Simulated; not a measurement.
The numbers below are computed, except where a source is named.
Cu, configuration [Ar] 3d10 4s0.75 4f0.25 (fractional occupations, a model configuration). Code: a radial shooting solver on a logarithmic mesh with Libxc functionals. Model: Dirac Kohn-Sham, exchange-only LDA, spin-unpolarised, spherical densities, point nucleus; open shells are shared between the two j in proportion to 2j + 1.

Unscreened Slater integrals over Kohn-Sham orbitals (eV). Large and small components are both included. Empty in this configuration: 4p1/2.

| integral | value |
|---|---|
| F0(4f7/2,4f7/2) | 0.47279 |
| F2(4f7/2,4f7/2) | 0.29770 |
| F4(4f7/2,4f7/2) | 0.21067 |
| F6(4f7/2,4f7/2) | 0.16070 |
| F0(4f7/2,4f5/2) | 0.47279 |
| F2(4f7/2,4f5/2) | 0.29770 |
| F4(4f7/2,4f5/2) | 0.21067 |
| G2(4f7/2,4f5/2) | 0.29770 |
| G4(4f7/2,4f5/2) | 0.21067 |
| G6(4f7/2,4f5/2) | 0.16070 |
| F0(4f7/2,4s1/2) | 0.55446 |
| G3(4f7/2,4s1/2) | 4.0463e-07 |
| F0(4f7/2,3d5/2) | 0.55446 |
| F2(4f7/2,3d5/2) | 0.00046627 |
| F4(4f7/2,3d5/2) | 2.3305e-06 |
| G1(4f7/2,3d5/2) | 2.0977e-08 |
| G3(4f7/2,3d5/2) | 1.1478e-08 |
| G5(4f7/2,3d5/2) | 7.7376e-09 |
| F0(4f7/2,4p1/2) | 0.55446 |
| G4(4f7/2,4p1/2) | 1.4536e-05 |
| F0(4f5/2,4f5/2) | 0.47279 |
| F2(4f5/2,4f5/2) | 0.29770 |
| F4(4f5/2,4f5/2) | 0.21067 |
| F0(4f5/2,4s1/2) | 0.55446 |
| G3(4f5/2,4s1/2) | 4.0463e-07 |
| F0(4f5/2,3d5/2) | 0.55446 |
| F2(4f5/2,3d5/2) | 0.00046627 |
| F4(4f5/2,3d5/2) | 2.3305e-06 |
| G1(4f5/2,3d5/2) | 2.0976e-08 |
| G3(4f5/2,3d5/2) | 1.1478e-08 |
| G5(4f5/2,3d5/2) | 7.7373e-09 |
| F0(4f5/2,4p1/2) | 0.55446 |
| G2(4f5/2,4p1/2) | 2.3040e-05 |
| F0(4s1/2,4s1/2) | 8.6257 |
| F0(4s1/2,3d5/2) | 11.066 |
| G2(4s1/2,3d5/2) | 1.4222 |
| F0(4s1/2,4p1/2) | 6.4829 |
| G1(4s1/2,4p1/2) | 3.5950 |
| F0(3d5/2,3d5/2) | 24.925 |
| F2(3d5/2,3d5/2) | 10.946 |
| F4(3d5/2,3d5/2) | 6.7096 |
| F0(3d5/2,4p1/2) | 7.3256 |
| G3(3d5/2,4p1/2) | 0.42430 |
| F0(4p1/2,4p1/2) | 5.3770 |

The calculation behind this took 0.19 s of wall time on one thread (processor not recorded).
